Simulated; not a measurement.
The numbers below are computed, except where a source is named.
Isoelectronic series with 36 electrons, all held in the configuration [Kr], which need not be the ground one along the series. Code: a radial shooting solver on a logarithmic mesh with Libxc functionals. Model: Dirac Kohn-Sham, PBE, spin-unpolarised, spherical densities, finite nucleus; Fermi nuclear charge, rms radius of each element as measured or else 0.836 A^(1/3) + 0.57 fm. Total energies (hartree) and mean radii <r> (bohr):

| ion | E (hartree) | 4p3/2 | 4p1/2 |
|---|---|---|---|
| Kr | -2790.45584 | 1.962 | 1.914 |
| Ru8+ | -4515.30961 | 1.038 | 1.017 |
| Te16+ | -6702.05223 | 0.7410 | 0.7221 |
| Nd24+ | -9371.2013 | 0.5804 | 0.5614 |
| Er32+ | -12551.3578 | 0.4776 | 0.4578 |
| Os40+ | -16281.0342 | 0.4057 | 0.3845 |
| Po48+ | -20611.8845 | 0.3522 | 0.3292 |
| U56+ | -25613.9709 | 0.3107 | 0.2857 |
| Fm64+ | -31388.3774 | 0.2775 | 0.2500 |
| Hs72+ | -38079.2781 | 0.2503 | 0.2197 |
| Lv80+ | -45904.5561 | 0.2275 | 0.1933 |

Time and hardware: 11 timed runs behind this needed 0.08 to 0.1 s of wall time each (median 0.09 s), on one thread (processor not recorded).
